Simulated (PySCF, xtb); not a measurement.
CH7AlP2, SMILES [CH3][Al]([PH2])[PH2].

GFN2-xTB (xtb) at its own geometry gives an orbital gap of 3.15 eV and a dipole moment of 2.06 D.

The structure is a stationary point at ωB97X-D3(BJ)/def2-SVP. Other conformers were not sampled.

Problem. What does PBE/def2-TZVP run with PySCF give? (The exact figures need the calculation; the answer reports its results.)

Solution. gap 3.89 eV (levels -5.78 and -1.89 eV), dipole 1.55 D.
